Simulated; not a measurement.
Neutral copernicium, 112 electrons, occupied as [Rn] 5f14 6d10 7s2 (a chosen configuration; the ground configuration is not known).

All-electron calculation, scalar-relativistic Kohn-Sham, LDA (Slater exchange, Perdew-Wang correlation), spin-polarised, spherical densities, finite nucleus; Fermi nuclear charge, rms radius 6.07 fm (estimated from 0.836 A^(1/3) + 0.57 fm); hard spherical wall at 1.5 bohr. Program: a radial shooting solver on a logarithmic mesh with Libxc functionals.

Energy parts (eV):
total: -1273486.50
kinetic: 1696760.76
electron-nucleus: -3426437.71
Hartree: 474578.30
exchange-correlation: -18387.85

Orbitals (lengths in bohr, moments of r in powers of bohr; <r^-3> diverges for s and p1/2; r(max) is where P^2 peaks):
orbital  occ.  eigenvalue (eV)      <r^4>  <r^-3>       <r>    r(max)
1s          2        -191778.6  6.236e-08       -  0.009816  0.005277
2s          2        -38857.04  7.592e-06       -   0.04122   0.03432
2p          6        -29158.63  9.226e-06  116000   0.04157   0.03186
3s          2        -10254.52  0.0002710       -    0.1077   0.09943
3p          6        -7668.453  0.0004028   30490    0.1174    0.1080
3d         10        -6092.686  0.0003258    2676    0.1084   0.08956
4s          2        -2780.891   0.005088       -    0.2300    0.2206
4p          6        -1946.111   0.008323    8809    0.2585    0.2472
4d         10        -1348.205    0.01020   727.4    0.2674    0.2502
4f         14        -791.3080   0.009401   170.2    0.2543    0.2109
5s          2        -588.5330    0.07667       -    0.4578    0.4414
5p          6        -316.5255     0.1464    2419    0.5351    0.5085
5d         10        -105.7468     0.2574   169.9    0.6118    0.5648
6s          2          13.2701     0.8542       -    0.8722    0.8880
5f         14          86.5094     0.4682   28.33    0.7146    0.6423
6p          6         106.5938      1.102   864.7    0.9320     1.006
6d         10         205.9077      1.228   93.83    0.9428     1.080
6f          0         324.7150      1.206   29.68    0.8999     1.136
7s          2         357.6729      1.318       -    0.9273     1.206
7p          0         484.4278      1.285    1464    0.9083     1.240
7d          0         605.8787      1.235   153.3    0.8856     1.260

The highest occupied level is 7s at 357.67 eV. The configuration is held as typed, so some empty levels lie below it. The pressure on the wall is 287000 GPa. Summed over all electrons, <r^2> = 36.57 bohr^2, which gives a Langevin (diamagnetic) susceptibility term of -29 x 10^-6 cm^3/mol.

Timing: the calculation behind this took 0.31 s of wall time on one thread (processor not recorded).
